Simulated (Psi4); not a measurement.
CN, charge -1, singlet, geometry from GFN2-xTB (a state made from the parent by changing its charge) (the gas-phase cyanide anion).

Input for Psi4:
```
memory 2 GB

molecule {
-1 1
C    -0.00000000   -0.00000000   -0.64624071
N     0.00000000    0.00000000    0.55392061
}

set {
  basis cc-pvdz
}

energy('wb97x-v')
print_variables()
```

Question: What does this run give for the total energy, number of basis functions, nuclear repulsion energy?

Answer: 
The total energy is -92.8082 Eh. The number of basis functions comes out as 28. The nuclear repulsion energy is 18.5187 Eh.

Cyanide is a strongly bound anion, but cc-pVDZ has no diffuse functions, which anions need for accurate energies.
